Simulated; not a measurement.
# Energy profile

The step: C₂H₅AlCl₂ ([CH3][CH2][Al]([Cl])[Cl]) → AlHCl₂ ([Cl][AlH][Cl]) + C₂H₄ (C=C); bonds formed: Al1–H4; bonds broken: Al1–C2, C3–H4 (atoms numbered as in the saddle structure below).

```xyz
10
angstrom
Al -0.6992 -0.9386 0.1652
C 0.4220 0.7552 0.6827
C 0.5973 0.6666 -0.7010
H -0.2434 -0.6804 -1.4049
Cl -2.7502 -0.5597 0.4127
Cl 0.2082 -2.6742 0.9239
H 1.2112 0.4058 1.3375
H -0.2845 1.4744 1.0795
H 0.0331 1.3015 -1.3747
H 1.5057 0.2495 -1.1208
```

Electronic energies by CCSD(T) at an estimated basis limit (MP2 extrapolated from triple and quadruple zeta, plus CCSD(T) − MP2 in triple zeta), on PBE0-D4/def2-TZVP structures; C₂H₅AlCl₂, closed shell; no counterpoise correction. Basis: def2-TZVPP and def2-QZVPP; cores frozen in the correlated methods. Extrapolation: Hartree–Fock as exp(−7.88 √X), correlation as X^−2.97.

(1) Give the profile in kcal/mol, counted from the start structure. (An estimate is asked for; the value comes from the calculation.)

No T1 diagnostic of these runs exceeds 0.013. The end structure is not quite a true minimum (one mode of 50i cm⁻¹).

Results:

(1) The calculation gives:
```
                                                                                                                                  point  kcal/mol
                                                                                                                        start structure      0.00
                                                                                                                                 saddle     40.72
                                                                                                                          end structure     22.36
separated: AlHCl₂ (linked as [Cl][AlH][Cl]; Al1, H4, Cl5, Cl6; singlet) + C₂H₄ (linked as [CH2][CH2]; C2, C3, H7, H8, H9, H10; singlet)     33.88
```

Such eliminations are a main way in which metal alkyl precursors decompose in metal-organic vapour deposition.

For scale, one of the runs: CCSD(T)/def2-TZVPP, 258 basis functions, launched by `dft run in.yaml --threads 4 --pin off --events-out ev --progress --plain --max-ram 9574MiB`. The run took 3 min on 4 CPU threads of an Intel Xeon (shared host), with 5.5 GiB of host memory at its peak.
